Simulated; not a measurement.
Input (PBE0/def2-TZVPD):

Input:
```yaml
crystal:
  periodic: [false, false, false]
  atoms:
    - {symbol: Si, position_ang: [-0.00185614, -0.01051912, 1.30157599]}
    - {symbol: Br, position_ang: [1.05563279, -1.54255219, -0.27129398]}
    - {symbol: Br, position_ang: [-1.05489034, 1.54675983, -0.24933642]}
basis:
  gaussian:
    orbitals: def2-TZVPD
hamiltonian:
  xc: {name: PBE0}
total_charge: -1
magnetization: {spin_polarized: true, initial_magnetization: 1}
output: {forces: true}
```

Output:

```
Functional definition: PBE0
integrals: 0.14 GiB planned
992 factors; integrals over basis functions are off by at most 1.2e-3 eV
mean field: 1.39 GiB planned
mean field evaluation 1: about -147953.5475 eV, gradient 1.4e1 eV
mean field evaluation 2: about -147953.5690 eV, gradient 1.4e1 eV
mean field evaluation 4: about -147954.1527 eV, gradient 5.8e-1 eV
mean field evaluation 8: about -147954.2114 eV, gradient 2.7e-2 eV
mean field evaluation 16: about -147954.2114 eV, gradient 6.1e-5 eV
mean field -147954.21144411 eV, -5437.2169836046 hartree, gradient 6.1e-5 eV, S^2 0.759145; 0 other end points of the search recorded, 0 dependent functions left out
the calculation of the forces begins
reference -147954.21148295 eV, -5437.2169850319 hartree; 43, 42 occupied and 114, 115 virtual orbitals, 992 factors
Total energy: -147954.21148295 eV, -5437.2169850319 hartree
Atom 0 at    -0.001856    -0.010519     1.301576 Å, force     0.000457     0.002588    -0.320220 eV/Å
Atom 1 at     1.055633    -1.542552    -0.271294 Å, force    -0.121410     0.176087     0.161371 eV/Å
Atom 2 at    -1.054890     1.546760    -0.249336 Å, force     0.120953    -0.178675     0.158849 eV/Å
Dipole moment:     0.000306     0.001736    -0.214845 e Å
```
